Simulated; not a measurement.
Values are calculated unless marked as measured or tabulated.
Isoelectronic series with 58 electrons, all held in the configuration [Xe] 4f1 5d1 6s2, which need not be the ground one along the series. Level of theory: scalar-relativistic Kohn-Sham, PBE, spin-polarised, spherical densities, finite nucleus; open shells are filled with parallel spins first (spin-orbit coupling, left out, can overturn this in heavy ions); Fermi nuclear charge, rms radius of each element as measured or else 0.836 A^(1/3) + 0.57 fm (a radial shooting solver on a logarithmic mesh with Libxc functionals). Total energies (hartree) and orbital eigenvalues (eV) (* marks an orbital that is empty in some or all of the ions):

[
 {"ion": "Ce", "E (hartree)": "-8860.0509", "5d down*": "-2.7038", "4f down*": "-4.9071", "5d up": "-3.3265", "6s down": "-3.5371", "6s up": "-3.8983"},
 {"ion": "Nd2+", "E (hartree)": "-9621.7660", "5d down*": "-21.5348", "4f down*": "-39.2110", "5d up": "-22.3768", "6s down": "-17.5829", "6s up": "-18.0071"},
 {"ion": "Sm4+", "E (hartree)": "-10420.0893", "5d down*": "-47.5563", "4f down*": "-84.3182", "5d up": "-48.5499", "6s down": "-36.7497", "6s up": "-37.2273"},
 {"ion": "Gd6+", "E (hartree)": "-11255.4361", "5d down*": "-79.4267", "4f down*": "-138.3010", "5d up": "-80.5531", "6s down": "-60.2185", "6s up": "-60.7455"},
 {"ion": "Dy8+", "E (hartree)": "-12128.2574", "5d down*": "-116.6482", "4f down*": "-200.4263", "5d up": "-117.8981", "6s down": "-87.6724", "6s up": "-88.2470"},
 {"ion": "Er10+", "E (hartree)": "-13039.0959", "5d down*": "-158.9570", "4f down*": "-270.2977", "5d up": "-160.3252", "6s down": "-118.9498", "6s up": "-119.5713"},
 {"ion": "Yb12+", "E (hartree)": "-13988.5116", "5d down*": "-206.1919", "4f down*": "-347.6675", "5d up": "-207.6748", "6s down": "-153.9616", "6s up": "-154.6299"},
 {"ion": "Hf14+", "E (hartree)": "-14977.1677", "5d down*": "-258.2459", "4f down*": "-432.3671", "5d up": "-259.8409", "6s down": "-192.6599", "6s up": "-193.3750"},
 {"ion": "W16+", "E (hartree)": "-16005.7601", "5d down*": "-315.0448", "4f down*": "-524.2754", "5d up": "-316.7501", "6s down": "-235.0227", "6s up": "-235.7849"},
 {"ion": "Os18+", "E (hartree)": "-17075.0017", "5d down*": "-376.5359", "4f down*": "-623.3023", "5d up": "-378.3500", "6s down": "-281.0457", "6s up": "-281.8556"},
 {"ion": "Pt20+", "E (hartree)": "-18185.7539", "5d down*": "-442.6808", "4f down*": "-729.3780", "5d up": "-444.6025", "6s down": "-330.7395", "6s up": "-331.5977"},
 {"ion": "Hg22+", "E (hartree)": "-19338.8304", "5d down*": "-513.4517", "4f down*": "-842.4480", "5d up": "-515.4803", "6s down": "-384.1246", "6s up": "-385.0318"},
 {"ion": "Pb24+", "E (hartree)": "-20535.1935", "5d down*": "-588.8285", "4f down*": "-962.4683", "5d up": "-590.9633", "6s down": "-441.2316", "6s up": "-442.1887"},
 {"ion": "Po26+", "E (hartree)": "-21775.8017", "5d down*": "-668.7972", "4f down*": "-1089.403", "5d up": "-671.0377", "6s down": "-502.0986", "6s up": "-503.1064"},
 {"ion": "Rn28+", "E (hartree)": "-23061.6099", "5d down*": "-753.3488", "4f down*": "-1223.225", "5d up": "-755.6946", "6s down": "-566.7697", "6s up": "-567.8293"},
 {"ion": "Ra30+", "E (hartree)": "-24394.1884", "5d down*": "-842.4762", "4f down*": "-1363.905", "5d up": "-844.9270", "6s down": "-635.3056", "6s up": "-636.4182"},
 {"ion": "Th32+", "E (hartree)": "-25774.4872", "5d down*": "-936.1777", "4f down*": "-1511.426", "5d up": "-938.7333", "6s down": "-707.7626", "6s up": "-708.9294"},
 {"ion": "U34+", "E (hartree)": "-27203.9267", "5d down*": "-1034.453", "4f down*": "-1665.769", "5d up": "-1037.113", "6s down": "-784.2108", "6s up": "-785.4331"},
 {"ion": "Pu36+", "E (hartree)": "-28684.2036", "5d down*": "-1137.302", "4f down*": "-1826.917", "5d up": "-1140.067", "6s down": "-864.7315", "6s up": "-866.0109"},
 {"ion": "Cm38+", "E (hartree)": "-30217.5761", "5d down*": "-1244.728", "4f down*": "-1994.853", "5d up": "-1247.598", "6s down": "-949.4255", "6s up": "-950.7637"},
 {"ion": "Cf40+", "E (hartree)": "-31804.5457", "5d down*": "-1356.738", "4f down*": "-2169.574", "5d up": "-1359.713", "6s down": "-1038.360", "6s up": "-1039.759"},
 {"ion": "Fm42+", "E (hartree)": "-33447.5131", "5d down*": "-1473.339", "4f down*": "-2351.064", "5d up": "-1476.418", "6s down": "-1131.651", "6s up": "-1133.112"}
]

5d down drops below 6s down between Ce and Nd2+. 5d up drops below 6s up between Ce and Nd2+.

Time and hardware: 22 timed runs behind this took 0.34 to 0.37 s of wall time each (median 0.35 s), on one thread (processor not recorded).
